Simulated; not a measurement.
**Nudged elastic band run: ClGaH₄O₃**

The input (input.yaml):

```yaml
crystal:
  periodic: [false, false, false]
  atoms:
    - { symbol: Ga, position_ang: [-0.16677, -0.076493, 0.190983] }
    - { symbol: Cl, position_ang: [-0.245505, -1.052752, 2.157465] }
    - { symbol: O, position_ang: [1.483307, 0.30087, -0.508547] }
    - { symbol: H, position_ang: [2.106263, -0.446626, -0.525327] }
    - { symbol: O, position_ang: [-1.56321, -0.212849, -0.933443] }
    - { symbol: H, position_ang: [-2.351194, -0.549185, -0.468525] }
    - { symbol: O, position_ang: [0.047795, 1.922159, 0.874572] }
    - { symbol: H, position_ang: [0.974855, 1.892072, 0.512121] }
    - { symbol: H, position_ang: [0.157558, 1.829904, 1.844502] }
basis:
  gaussian: { orbitals: def2-SVP }
hamiltonian:
  xc: pbe
neb:
  order_check: false
  images: 5
  f_tol: 0.05
  max_iterations: 60
  final_atoms:
    - { symbol: Ga, position_ang: [-0.14837594, -0.12365649, 0.33810193] }
    - { symbol: Cl, position_ang: [-0.47581112, -0.92911576, 2.34282985] }
    - { symbol: O, position_ang: [1.59138414, 0.12579743, -0.18899785] }
    - { symbol: H, position_ang: [1.75812973, -0.15989765, -1.10525758] }
    - { symbol: O, position_ang: [-1.37813305, -0.31545695, -0.9633678] }
    - { symbol: H, position_ang: [-2.23086387, -0.62300913, -0.60501342] }
    - { symbol: O, position_ang: [0.09642867, 1.91144449, 0.91123255] }
    - { symbol: H, position_ang: [1.01438596, 1.82313001, 0.53038388] }
    - { symbol: H, position_ang: [0.21595448, 1.89786404, 1.88388944] }
  initial_path:
    images:
      - { positions_ang: [[-0.16677, -0.076493, 0.190983], [-0.245505, -1.052752, 2.157465], [1.483307, 0.30087, -0.508547], [2.106263, -0.446626, -0.525327], [-1.56321, -0.212849, -0.933443], [-2.351194, -0.549185, -0.468525], [0.047795, 1.922159, 0.874572], [0.974855, 1.892072, 0.512121], [0.157558, 1.829904, 1.844502]] }
      - { positions_ang: [[-0.10942489, -0.04778725, 0.12351351], [-0.17345937, -0.72217863, 2.29743631], [1.51126899, 0.21249864, -0.63410796], [2.02768815, -0.60149452, -0.70421443], [-1.55304883, -0.13112452, -0.93122692], [-2.24876999, -0.63956068, -0.56178609], [0.0609394, 1.93884321, 0.81722807], [0.80768558, 1.91989368, 0.88668898], [0.12021996, 1.67801007, 1.85026953]] }
      - { positions_ang: [[-0.05207978, -0.0190815, 0.05604402], [-0.10141374, -0.39160526, 2.43740763], [1.53923099, 0.12412727, -0.75966892], [1.9491133, -0.75636304, -0.88310187], [-1.54288765, -0.04940005, -0.92901083], [-2.14634599, -0.72993636, -0.65504719], [0.07408379, 1.95552742, 0.75988414], [0.64051617, 1.94771537, 1.26125695], [0.08288191, 1.52611614, 1.85603706]] }
      - { positions_ang: [[0.00526533, 0.00962425, -0.01142546], [-0.02936811, -0.06103188, 2.57737894], [1.56719298, 0.03575591, -0.88522988], [1.87053845, -0.91123155, -1.0619893], [-1.53272648, 0.03232443, -0.92679475], [-2.04392198, -0.82031205, -0.74830828], [0.08722819, 1.97221163, 0.70254022], [0.47334675, 1.97553705, 1.63582493], [0.04554387, 1.37422221, 1.86180459]] }
      - { positions_ang: [[-0.04594843, -0.03480266, 0.10508367], [-0.17818244, -0.35039318, 2.49919591], [1.5752567, 0.06576975, -0.65315254], [1.83306888, -0.66078692, -1.07641206], [-1.48119533, -0.0836027, -0.93898576], [-2.10623595, -0.75454441, -0.70054333], [0.09029502, 1.95195592, 0.77210433], [0.65369316, 1.9247347, 1.26734458], [0.1023474, 1.54876949, 1.86916621]] }
      - { positions_ang: [[-0.09716219, -0.07922957, 0.2215928], [-0.32699678, -0.63975447, 2.42101288], [1.58332042, 0.09578359, -0.42107519], [1.7955993, -0.41034228, -1.09083482], [-1.42966419, -0.19952982, -0.95117678], [-2.16854991, -0.68877677, -0.65277838], [0.09336185, 1.93170021, 0.84166844], [0.83403956, 1.87393236, 0.89886423], [0.15915094, 1.72331677, 1.87652782]] }
      - { positions_ang: [[-0.14837594, -0.12365649, 0.33810193], [-0.47581112, -0.92911576, 2.34282985], [1.59138414, 0.12579743, -0.18899785], [1.75812973, -0.15989765, -1.10525758], [-1.37813305, -0.31545695, -0.9633678], [-2.23086387, -0.62300913, -0.60501342], [0.09642867, 1.91144449, 0.91123255], [1.01438596, 1.82313001, 0.53038388], [0.21595448, 1.89786404, 1.88388944]] }
```

Run as:

```bash
$ dft run input.yaml --threads 2 --pin off --max-ram 3072MiB --backend cpu --events-out ev --progress --plain --runs-dir out
```

Output, in part (warnings, iteration lines, the closing report on the highest movable image, with atoms numbered from 0):

```
NEB end point (image 0): max|allowed force component| = 2.927e-2 eV/Å (the criterion of neb.relax_end_points is 1.000e-2)
NEB end point (image 6): max|allowed force component| = 5.644e-3 eV/Å (the criterion of neb.relax_end_points is 1.000e-2)
NEB iter   1: max|band force component| = 2.570e1 eV/Å  barrier→ = 5.4627 eV  barrier← = 5.4986 eV  Δτ_max = 0.2000 Å  (195 SCF iters)
NEB iter   2: max|band force component| = 3.653e0 eV/Å  barrier→ = 2.5500 eV  barrier← = 2.5859 eV  Δτ_max = 0.1939 Å  (166 SCF iters)
NEB iter   3: max|band force component| = 2.934e0 eV/Å  barrier→ = 1.6292 eV  barrier← = 1.6652 eV  Δτ_max = 0.1952 Å  (160 SCF iters)
NEB iter   4: max|band force component| = 1.540e0 eV/Å  barrier→ = 1.0021 eV  barrier← = 1.0381 eV  Δτ_max = 0.1976 Å  (157 SCF iters)
NEB iter   5: max|band force component| = 1.650e0 eV/Å  barrier→ = 0.7169 eV  barrier← = 0.7528 eV  Δτ_max = 0.1009 Å  (156 SCF iters)
NEB iter   6: max|band force component| = 1.357e0 eV/Å  barrier→ = 0.4746 eV  barrier← = 0.5105 eV  Δτ_max = 0.1025 Å  (147 SCF iters)
NEB iter   7: max|band force component| = 1.232e0 eV/Å  barrier→ = 0.3081 eV  barrier← = 0.3440 eV  Δτ_max = 0.1011 Å  (143 SCF iters)
NEB iter   8: max|band force component| = 7.771e-1 eV/Å  barrier→ = 0.1836 eV  barrier← = 0.2195 eV  Δτ_max = 0.1988 Å  (137 SCF iters)
NEB iter   9: max|band force component| = 1.694e0 eV/Å  barrier→ = 0.1152 eV  barrier← = 0.1511 eV  Δτ_max = 0.0990 Å  (143 SCF iters)
NEB iter  10: max|band force component| = 7.270e-1 eV/Å  barrier→ = 0.0517 eV  barrier← = 0.0876 eV  Δτ_max = 0.1974 Å  (140 SCF iters)
NEB iter  11: max|band force component| = 1.300e0 eV/Å  barrier→ = 0.0726 eV  barrier← = 0.1085 eV  Δτ_max = 0.1951 Å  (147 SCF iters)
NEB iter  12: max|band force component| = 5.980e-1 eV/Å  barrier→ = 0.0049 eV  barrier← = 0.0409 eV  Δτ_max = 0.1938 Å  (138 SCF iters)
NEB iter  13: max|band force component| = 5.783e-1 eV/Å  barrier→ = 0.0063 eV  barrier← = 0.0422 eV  Δτ_max = 0.1856 Å  (146 SCF iters)
NEB iter  14: max|band force component| = 3.814e-1 eV/Å  barrier→ = 0.0111 eV  barrier← = 0.0471 eV  CI = image 2  Δτ_max = 0.1342 Å  (143 SCF iters)
NEB iter  15: max|band force component| = 2.342e-1 eV/Å  barrier→ = -0.0009 eV  barrier← = 0.0351 eV  CI = image 1  Δτ_max = 0.1117 Å  (134 SCF iters)
NEB iter  16: max|band force component| = 2.330e-1 eV/Å  barrier→ = -0.0017 eV  barrier← = 0.0342 eV  CI = image 1  Δτ_max = 0.0286 Å  (136 SCF iters)
NEB iter  17: max|band force component| = 3.034e-1 eV/Å  barrier→ = -0.0012 eV  barrier← = 0.0348 eV  CI = image 1  Δτ_max = 0.0143 Å  (133 SCF iters)
NEB iter  18: max|band force component| = 4.574e-2 eV/Å  barrier→ = -0.0011 eV  barrier← = 0.0348 eV  CI = image 1  Δτ_max = 0.0000 Å  (278 SCF iters)
Total energy: -71075.62334125 eV, -2611.9809810032 hartree
Atom 0 at    -0.159059    -0.075205     0.196882 Å, force    -0.000061     0.001972    -0.017804 eV/Å
Atom 1 at    -0.266567    -1.037563     2.169296 Å, force    -0.002301     0.003596     0.004394 eV/Å
Atom 2 at     1.495160     0.301050    -0.484863 Å, force    -0.021835     0.022688     0.022116 eV/Å
Atom 3 at     2.088274    -0.459390    -0.603760 Å, force     0.016406    -0.022046    -0.012360 eV/Å
Atom 4 at    -1.546328    -0.218764    -0.939395 Å, force    -0.012754    -0.005868     0.011824 eV/Å
Atom 5 at    -2.339120    -0.550093    -0.478302 Å, force     0.013700     0.001933    -0.007709 eV/Å
Atom 6 at     0.047276     1.920102     0.888217 Å, force     0.009349    -0.009072     0.016463 eV/Å
Atom 7 at     0.976988     1.909719     0.537167 Å, force    -0.000494     0.006210    -0.001874 eV/Å
Atom 8 at     0.146476     1.817244     1.858560 Å, force    -0.002010     0.000587    -0.015049 eV/Å
Dipole moment:     0.243268     0.221770     0.314816 e Å
```

The forces met the threshold. The highest image is an end point: on this band no image between the ends rises above it. A vibrational analysis next to that end finds imaginary modes (121i cm⁻¹), so it isn't a minimum.

Final band:

```json
{"image": "0", "path coordinate (Å)": "0.00", "energy (kJ/mol)": "0.0"}
{"image": "1", "path coordinate (Å)": "0.10", "energy (kJ/mol)": "-0.1"}
{"image": "2", "path coordinate (Å)": "0.29", "energy (kJ/mol)": "-0.5"}
{"image": "3", "path coordinate (Å)": "0.49", "energy (kJ/mol)": "-1.2"}
{"image": "4", "path coordinate (Å)": "0.68", "energy (kJ/mol)": "-2.2"}
{"image": "5", "path coordinate (Å)": "0.88", "energy (kJ/mol)": "-3.1"}
{"image": "6", "path coordinate (Å)": "1.07", "energy (kJ/mol)": "-3.5"}
```

The run took 98 s on 2 threads of Intel(R) Xeon(R) Platinum 8559C (Emerald Rapids), on a shared host, peak memory 0.18 GiB.
